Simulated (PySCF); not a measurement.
Vertical excitations of a molecule C3H9FOSi from TDA-M06-2X/def2-SVPD (PySCF), as energy in eV (oscillator strength): 7.42 (0.020), 8.08 (0.031), 8.09 (0.029), 8.20 (0.027), 8.47 (0.001), 8.49 (0.007). Lowest triplet (TDA): 7.15 eV. Coordinates come from a TPSSh-D3(BJ)/def2-SVP optimisation. One conformer was computed; it need not be the lowest.

Task: Which structure fits?
(A) CC(C)(O)[SiH2]F
(B) C[C@@H](F)[C@@H](O)[SiH3]
(C) COC[Si@H](C)F
(D) C[C@H](O)[Si@H](C)F

Result: C, COC[Si@H](C)F
